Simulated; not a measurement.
Cost and result for the atomization energy of `[CH3][GeH2][C]#N` (9 atoms, 8 bonds).

| atom | x (Å) | y (Å) | z (Å) |
| --- | --- | --- | --- |
| C1 | -0.250 | -0.480 | -1.196 |
| Ge2 | 0.384 | 0.645 | 0.253 |
| C3 | -0.174 | -0.173 | 1.912 |
| N4 | -0.519 | -0.682 | 2.886 |
| H5 | 0.177 | -1.479 | -1.107 |
| H6 | 0.048 | -0.051 | -2.153 |
| H7 | -1.337 | -0.554 | -1.163 |
| H8 | -0.242 | 2.044 | 0.245 |
| H9 | 1.912 | 0.731 | 0.322 |

Charge 0, multiplicity 1. Correlated methods include outer-core shells of Ge, which these sets cover unevenly. Scalar relativity is left out up to krypton. The geometry is a stationary point of PBE0-D4/def2-TZVP. Program: an electronic-structure code. All runs use 2 threads of a server CPU on a shared host. Times are those of one run each, without the atoms' runs, and a repeat can differ threefold. Electronic energies, without spin–orbit coupling; frozen cores. CCSD(T)/CBS adds CCSD(T) − MP2 in def2-TZVPP to the MP2 limit, and its time is that of the two runs behind it. T1 = 0.012. With those shells the extrapolation isn't a true limit. B3LYP takes the VWN-RPA correlation (the form of Gaussian; ORCA's B3LYP/G).

CCSD(T)/CBS is a level of theory with its own doubt, some kJ/mol a heavy atom from the limit and from the frozen cores, so smaller differences don't rank the functionals.

| level | functions | wall time |
| --- | --- | --- |
| BLYP-D4/def2-TZVPP | 211 | 2.6 s |
| PBE-D4/def2-TZVPP (with forces) | 211 | 3.8 s |
| PBE0-D4/def2-TZVPP | 211 | 4.7 s |
| BHLYP-D4/def2-TZVPP | 211 | 5 s |
| CAM-B3LYP-D4/def2-TZVPP | 211 | 6.6 s |
| r2SCANh-D4/def2-TZVPP | 211 | 7.1 s |
| B3LYP-D4/def2-TZVPP (with forces) | 211 | 8.1 s |
| B2PLYP/def2-TZVPP | 211 | 11 s |
| CCSD(T)/def2-SVP | 99 | 12 s |
| ωB97X-V/def2-TZVPP | 211 | 13 s |
| MP2/def2-QZVPP | 410 | 48 s |
| CCSD(T)/def2-TZVPP | 211 | 110 s |
| CCSD(T)/CBS(def2) | – | 2.6 min |

(1) What atomization energy does each give, and how far from CCSD(T)/CBS? (An estimate is asked.)

## Answers

(1) The program gave:
| level | atomization (kcal/mol) | difference from CCSD(T)/CBS | per bond |
| --- | --- | --- | --- |
| BLYP-D4/def2-TZVPP | 804.8 | -0.3 | 0.0 |
| PBE-D4/def2-TZVPP (with forces) | 819.7 | 14.6 | 1.8 |
| PBE0-D4/def2-TZVPP | 802.6 | -2.5 | -0.3 |
| BHLYP-D4/def2-TZVPP | 777.5 | -27.6 | -3.5 |
| CAM-B3LYP-D4/def2-TZVPP | 805.9 | 0.8 | 0.1 |
| r2SCANh-D4/def2-TZVPP | 795.9 | -9.2 | -1.2 |
| B3LYP-D4/def2-TZVPP (with forces) | 803.2 | -1.9 | -0.2 |
| B2PLYP/def2-TZVPP | 798.6 | -6.5 | -0.8 |
| CCSD(T)/def2-SVP | 761.7 | -43.4 | -5.4 |
| ωB97X-V/def2-TZVPP | 807.2 | 2.1 | 0.3 |
| MP2/def2-QZVPP | 809.8 | 4.7 | 0.6 |
| CCSD(T)/def2-TZVPP | 787.7 | -17.4 | -2.2 |
| CCSD(T)/CBS(def2) | 805.1 | 0.0 | 0.0 |

From BLYP to BHLYP (50 % exact exchange), in def2-TZVPP and without D4, the atomization energy moves by −23.9 kcal/mol: exact exchange takes away binding that semilocal exchange gives to molecules. In def2-TZVPP, CCSD(T) changes the Hartree–Fock value by +216.7 kcal/mol (the triples alone add +14.0 kcal/mol) and MP2 changes it by +228.7 kcal/mol; breaking electron pairs costs correlation energy, which Hartree–Fock lacks. The D4 term adds +5.9 kcal/mol with B3LYP and +3.1 kcal/mol with PBE0; it sums over pairs of atoms, weighted by their polarisabilities, and B3LYP, whose exchange is more repulsive, gets the larger term.

For some Ge, Se and Sn compounds the MP2-based and the directly extrapolated limit differ by 10 to 25 kJ/mol.
